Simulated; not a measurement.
All-electron atom: Hs+ in [Rn] 5f14 6d5 7s2 (the NIST ground configuration). Method: scalar-relativistic Kohn-Sham, r2SCAN, spin-unpolarised, spherical densities, finite nucleus; meta-GGA in the generalised Kohn-Sham scheme; Fermi nuclear charge, rms radius 5.97 fm (estimated from 0.836 A^(1/3) + 0.57 fm); computed with a radial shooting solver on a logarithmic mesh with Libxc functionals.

Normalised radial functions P(r) = r R(r), r in bohr:

r	6p
0.000636	0.0024
0.0008689	0.0039
0.001178	0.0062
0.001609	0.0100
0.002198	0.0160
0.003003	0.0254
0.004102	0.0398
0.005604	0.0611
0.007595	0.0903
0.01038	0.1291
0.01418	0.1727
0.01937	0.2077
0.02646	0.2076
0.03614	0.1374
0.04898	-0.0155
0.06692	-0.2088
0.09142	-0.2862
0.1249	-0.0900
0.1706	0.2787
0.2331	0.3668
0.3159	-0.0782
0.4316	-0.5570
0.5896	-0.2808
0.8055	0.5575
1.1	1.0476
1.491	0.8704
2.038	0.4245
2.784	0.1245
3.803	0.0203
5.195	0.0014
7.097	0.0000

6p: eigenvalue -58.302 eV, 4 radial nodes at r = 0.0477, 0.135, 0.304, 0.659 bohr, <r> = 1.29 bohr, 90 % of the charge inside 1.85 bohr.

Cost: the run behind this took 0.13 s (wall time) on one thread (processor not recorded).
